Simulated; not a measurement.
C₂H₇BOS (`BOCCS`). Charge 0, multiplicity 1.

```xyz
12

B    -1.071    1.782   -0.822
O    -0.292    0.736   -1.132
C     0.571    0.131   -0.183
C     0.085   -1.267    0.127
S     1.211   -2.160    1.222
H    -1.776    2.209   -1.689
H    -1.042    2.249    0.286
H     1.573    0.090   -0.615
H     0.611    0.737    0.730
H    -0.920   -1.246    0.553
H     0.042   -1.858   -0.790
H     1.007   -1.404    2.313
```

Problem. What are the harmonic wavenumbers in cm⁻¹ at PBE0-D4/def2-TZVP (finite differences of forces, unscaled)? (Estimate.)

Solution. The program gave: 63, 99, 212, 233, 345, 406, 467, 729, 786, 882, 958, 1030, 1041, 1079, 1110, 1211, 1240, 1265, 1313, 1379, 1432, 1467, 1502, 2542, 2653, 2706, 3045, 3080, 3108, 3139.

Problem. Is this a minimum?

Solution. Yes, all 30 modes are real.

Problem. Give the ideal-gas thermochemistry at 298.15 K and 1 bar (rigid rotor, harmonic oscillator; point group C1, symmetry number 1).

Solution. Zero-point energy 242.4 kJ/mol; H(298) − E = 262.8 kJ/mol; entropy 341.8 J/(mol·K), of which translation 165.0, rotation 110.6, vibration 66.2; G(298) − E = 160.9 kJ/mol. Modes under 100 cm⁻¹ are hindered rotations or soft bends, so the harmonic entropy is rough.

Problem. And at 400, 500, 600, 800 and 1000 K?

Solution. 
```
T (K)  H − E (kJ/mol)  S (J/mol/K)  G − E (kJ/mol)
  400           274.5        375.4           124.3
  500           288.3        406.0            85.2
  600           304.0        434.6            43.2
  800           340.0        486.2           -49.0
 1000           380.6        531.5          -150.9
```

Wall-clock times of runs on this molecule (12 atoms): PBE0-D4/def2-TZVP relaxation, 38 s; PBE0-D4/def2-TZVP vibrational analysis, 2.9 min. They ran on 4 threads of Arm Neoverse V2 (where recorded). Some hosts were shared, so the times are rough. The program was a development build.
